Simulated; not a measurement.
The same ligand exchange along the group B, Al, Ga, In.

Gas-phase electronic energies from the program, PBE0-D4/def2-TZVP geometries. CBS: MP2 limit from def2 TZ/QZ plus the TZ coupled-cluster correction, frozen cores. This one scheme is used for every species. DFT in def2-TZVPP. def2 core potentials past Kr. For Ga, In outer-core shells are correlated without core-valence functions, which leaves a few kJ/mol of doubt a bond. Scalar relativity is left out up to krypton. Each species was taken in one conformer, which may not be the lowest.

```tsv
reaction	ωB97X-V (kcal/mol)	PBE-D4 (kcal/mol)	CCSD/CBS(def2) (kcal/mol)	r2SCAN-D4 (kcal/mol)	CCSD(T)/CBS(def2) (kcal/mol)
`OB(O)O[SiH3]` + `C=C[Si](N)(O)Cl` → `C=C[Si](N)(Cl)O[SiH3]` + `OB(O)O`	-4.5	-4.2	-4.7	-4.3	-4.6
`[OH][Al]([OH])[O][SiH3]` + `C=C[Si](N)(O)Cl` → `C=C[Si](N)(Cl)O[SiH3]` + `[OH][Al]([OH])[OH]`	0.0	0.0	0.0	0.4	-0.2
`[OH][Ga]([OH])[O][SiH3]` + `C=C[Si](N)(O)Cl` → `C=C[Si](N)(Cl)O[SiH3]` + `[OH][Ga]([OH])[OH]`	-2.1	-2.1	-2.1	-1.8	-2.2
`[OH][In]([OH])[O][SiH3]` + `C=C[Si](N)(O)Cl` → `C=C[Si](N)(Cl)O[SiH3]` + `[OH][In]([OH])[OH]`	-2.1	-2.3	-1.7	-1.7	-1.6
```

Largest T1 diagnostic: 0.017, for `[OH][In]([OH])[OH]`.

Wall times of runs on species here: PBE0-D4/def2-TZVP vibrational analysis (5 runs), 31 s to 4.6 min each. They ran on 2 to 4 threads of various AMD EPYC, Arm Neoverse and Intel Xeon processors (where recorded). Some shared hosts; development build.
